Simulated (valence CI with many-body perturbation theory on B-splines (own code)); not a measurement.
Which ion has this spectrum?

A relativistic CI+MBPT calculation for an atom or ion with 66 electrons gives these levels (cm⁻¹):

```csv
J,Parity,E,g
2,even,0,1.34
0,even,58246,
2,odd,1220409,1.05
0,odd,1237678,
1,odd,1244514,1.11
3,odd,1246764,1.09
4,odd,1496062,1.25
2,odd,1524662,1.24
1,even,1544360,1.50
2,even,1571242,1.16
3,odd,1590157,1.21
1,odd,1614167,1.06
2,odd,2378786,1.49
1,odd,2459018,1.17
```

The energies are calculated, and their last digits are not significant.

Problem. Which is it?
A. Rf38+
B. Bh41+
C. Ds44+
D. Mt43+

Solution. B. Bh41+, ground level (5s^2 5p1/2^2 5p3/2^2) J=2.

The run behind this took 7.9 min (wall time) on one thread of Intel Xeon at 2.3 GHz. The host was shared with other jobs, which can slow a run.
